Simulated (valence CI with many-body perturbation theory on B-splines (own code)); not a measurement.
Which ion has this spectrum?

A relativistic CI+MBPT calculation for an atom or ion with 39 electrons gives these levels (cm⁻¹):

| J | Parity | E | g |
| --- | --- | --- | --- |
| 3/2 | even | 0 | 0.76 |
| 5/2 | even | 845245 | 1.06 |
| 3/2 | even | 872268 | 1.15 |
| 9/2 | even | 897668 | 1.02 |
| 7/2 | even | 901139 | 1.03 |
| 1/2 | even | 901384 | 1.76 |
| 5/2 | even | 1025966 | 1.19 |
| 7/2 | even | 1734184 | 1.14 |
| 9/2 | even | 1762624 | 1.13 |
| 3/2 | even | 1783770 | 1.09 |
| 1/2 | even | 1799905 | 1.55 |
| 5/2 | even | 1799981 | 1.34 |
| 11/2 | even | 1810091 | 1.08 |
| 7/2 | even | 1852160 | 1.07 |

The energies are calculated, and their last digits are not significant.

**Question.** Which is it?
A. Rf65+
B. Lr64+
C. Md62+
D. No63+

**Answer.** A. Rf65+, ground level (4d3/2^3) J=3/2.

Cost: the run behind this needed 27 s of wall time on one thread of Intel Xeon at 2.3 GHz. The host was shared with other jobs, which can slow a run.
